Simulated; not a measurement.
Species: Fm3+. Configuration: [Rn] 5f10 6d1 (not the ground configuration).

Method: scalar-relativistic Kohn-Sham, SCAN, spin-polarised, spherical densities, finite nucleus; open shells are filled with parallel spins first (spin-orbit coupling, left out, can overturn this in heavy ions); meta-GGA in the generalised Kohn-Sham scheme; Fermi nuclear charge, rms radius 5.89 fm (estimated from 0.836 A^(1/3) + 0.57 fm); computed with a radial shooting solver on a logarithmic mesh with Libxc functionals.

Energy parts (hartree):
| part | energy |
|---|---|
| total | -34695.7960 |
| kinetic | 42395.8179 |
| electron-nucleus | -89174.5791 |
| Hartree | 12633.5507 |
| exchange-correlation | -550.5854 |

Orbitals (lengths in bohr, moments of r in powers of bohr; <r^-3> diverges for s and p1/2; r(max) is where P^2 peaks):
orbital  occ.  eigenvalue (hartree)  <r^-3>    r(max)
1s down     1             -5245.660       -  0.006917
1s up       1             -5245.659       -  0.006917
2s up       1             -1016.217       -   0.04222
2s down     1             -1016.215       -   0.04222
2p up       3             -816.9476   68380   0.03707
2p down     3             -816.9454   68380   0.03707
3s up       1             -264.8919       -    0.1202
3s down     1             -264.8724       -    0.1202
3p up       3             -210.4510   17160    0.1252
3p down     3             -210.4280   17160    0.1252
3d up       5             -169.0351    1748    0.1030
3d down     5             -169.0137    1749    0.1030
4s up       1             -71.96032       -    0.2669
4s down     1             -71.94352       -    0.2669
4p up       3             -54.19121    4718    0.2891
4p down     3             -54.17679    4716    0.2891
4d up       5             -38.33743   446.1    0.2917
4d down     5             -38.31956   446.0    0.2917
4f up       7             -22.36015   102.7    0.2499
4f down     7             -22.33159   102.7    0.2499
5s up       1             -17.61898       -    0.5435
5s down     1             -17.52932       -    0.5429
5p up       3             -11.94491    1209    0.6090
5p down     3             -11.83454    1215    0.6078
5d up       5              -6.49219   97.54    0.6767
5d down     5              -6.37588   97.65    0.6753
6s up       1              -3.44485       -     1.133
6s down     1              -3.39982       -     1.131
6p up       3              -2.09822   192.0     1.364
6p down     3              -2.04383   194.9     1.369
5f up       7              -1.50543   12.71    0.8132
5f down     3              -1.39799   12.56    0.8172
6d up       1              -0.95518   8.825     1.868

The highest occupied level is 6d up at -25.992 eV. Spin moment in Bohr magnetons: 5.

Empty levels of this run are not shown, since the potential may be unsettled where no density lies.

Time and hardware: the run behind this took 0.35 s (wall time) on one thread (processor not recorded).
